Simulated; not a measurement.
Isolated molecules relaxed with PBE0-D4/def2-TZVP; ΔE leaves out vibrations. CCSD(T)/CBS adds triple-zeta CCSD(T) − MP2 to the extrapolated MP2 energy (def2 sets, frozen cores). Functionals use def2-TZVPP. B3LYP here is the variant with VWN-RPA as its local correlation; programs differ in this. def2 core potentials past Kr. For In, Te outer-core shells are correlated without core-valence functions, which leaves a few kJ/mol of doubt a bond. One conformer a species, not always the lowest. Close contacts that the SMILES don't draw, and that count in the energies: In···F 2.49 Å in `CC(F)[SiH2][CH2][InH2]`.

Consider the substitution at a C–Si bond: `CC(F)[SiH2][CH2][InH2]` + H₂Te → `CC(F)[TeH]` + `[SiH3][CH2][InH2]`.

(1) Is it downhill or uphill in electronic energy at CCSD(T)/CBS, and by how much? (Best estimate.)

(2) What do these levels give: revPBE-D4, PBE0-D4, B3LYP-D4, PBE, revPBE, r2SCAN, BHLYP, LC-ωPBE, CCSD(T)/def2-SVP, CCSD(T)/def2-TZVPP, MP2/def2-QZVPP, CCSD/CBS(def2)? (Best estimate.)

Largest T1 diagnostic among the species: 0.013.

Results:

(1) The program gave: Uphill: ΔE = +58.2 kJ/mol.

(2) The program gave: revPBE-D4 49.1, PBE0-D4 55.2, B3LYP-D4 55.1, PBE 45.2, revPBE 35.9, r2SCAN 57.5, BHLYP 53.2, LC-ωPBE 58.9, CCSD(T)/def2-SVP 72.9, CCSD(T)/def2-TZVPP 57.9, MP2/def2-QZVPP 53.6, CCSD/CBS(def2) 58.1 kJ/mol.

From BLYP to BHLYP (50 % exact exchange), in def2-TZVPP and without D4, ΔE moves by +13.7 kJ/mol. The D4 term adds +9.3 kJ/mol with B3LYP and +5.6 kJ/mol with PBE0; it sums over pairs of atoms, weighted by their polarisabilities, and B3LYP, whose exchange is more repulsive, gets the larger term. At CCSD(T), def2-SVP lies +14.7 kJ/mol from the extrapolated value and def2-TZVPP −0.3 kJ/mol.

Wall-clock times of runs on species here (3 to 16 atoms): revPBE-D4/def2-TZVPP single point (4 runs), 0.3 to 3.4 s each on 2 to 4 threads, plus one NVIDIA H100 GPU for one of the runs; PBE0-D4/def2-TZVP vibrational analysis (4 runs), 1.5 s to 3.3 min each on 2 to 4 threads, plus one NVIDIA H100 GPU for one of the runs. They ran on various AMD EPYC and Arm Neoverse processors (where recorded). Some hosts and some GPUs were shared, and the program was a development build.
